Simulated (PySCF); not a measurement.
From a computed spectrum to the compound

A species of 7 atoms with charge 2 has these harmonic modes (B3LYP, small Gaussian bases with core potentials, PySCF 2.14.0):

```
cm⁻¹  km/mol  symmetry
 115    21.0         e
 115    21.0         e
 238    27.9        a1
 428     5.0         e
 428     5.0         e
 962    15.6        a1
1016    15.4         e
1016    15.4         e
1364    22.3        a1
1397    25.2         e
1397    25.2         e
2327   516.2        a1
3024    68.0        a1
3125    35.7         e
3125    35.7         e
```

Q: Which species is it, and in which structure?

A: [Eu(MeCN)]2+ (singlet in the valence; each metal's 4f electrons, 7 of them, lie in its core potential, out of spins and levels):
```xyz
7

Eu    0.0000    0.0000   -0.7994
N     0.0000    0.0000    1.6568
C     0.0000    0.0000    2.8218
C    -0.0001    0.0000    4.2646
H    -1.0398    0.0000    4.6352
H     0.5198   -0.9004    4.6352
H     0.5198    0.9004    4.6352
```
Ideal gas at 298.15 K and 1 bar: S = 331.0 J/(mol K), Cp = 74.9 J/(mol K), H − H(0 K) = 16.8 kJ/mol (rigid rotor, harmonic modes, spin degeneracy alone, that of the 4f electrons in the core included). An lcecp potential fixes the number of 4f electrons, so in runs with it no electron can move into or out of that shell.
 Other answers can fit too; this one was computed.

Timing: the PySCF run behind this (7 atoms in its input) took 41 s of wall time on 2 threads of Arm Neoverse V1. The host was shared with other jobs.
